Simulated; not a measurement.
Values are calculated unless marked as measured or tabulated.
Species: Cf78+. Configuration: [Ar] 3d2 (the NIST ground configuration).

Level of theory: Dirac Kohn-Sham, OLYP, spin-unpolarised, spherical densities, finite nucleus; open shells are shared between the two j in proportion to 2j + 1; Fermi nuclear charge, rms radius 5.84 fm (estimated from 0.836 A^(1/3) + 0.57 fm) (a radial shooting solver on a logarithmic mesh with Libxc functionals).

Energy parts (hartree):
total: -25634.3229
kinetic: 34172.7120
electron-nucleus: -62025.3939
Hartree: 2504.7784
exchange-correlation: -286.4194

Orbitals (lengths in bohr, moments of r in powers of bohr):
orbital,occ.,eigenvalue (hartree),<r^2>
1s1/2,2,-5215.633,0.0002181
2s1/2,2,-1194.811,0.003134
2p1/2,2,-1166.500,0.002121
2p3/2,4,-970.4999,0.003238
3s1/2,2,-462.4448,0.01870
3p1/2,2,-451.1779,0.01646
3p3/2,4,-399.5431,0.02126
3d3/2,0.8,-384.5777,0.01536
3d5/2,1.2,-373.8895,0.01658
4s1/2,0,-240.4645,0.06828
4p1/2,0,-235.4816,0.06484
4p3/2,0,-216.0238,0.07830

The highest occupied level is 3d5/2 at -10174.1 eV. Summed over all electrons, <r^2> = 0.2114 bohr^2, which gives a Langevin (diamagnetic) susceptibility term of -0.167 x 10^-6 cm^3/mol. The electron density at the nucleus is 1.02e+07 e/bohr^3.

Timing: the calculation behind this took 0.07 s of wall time on one thread (processor not recorded).
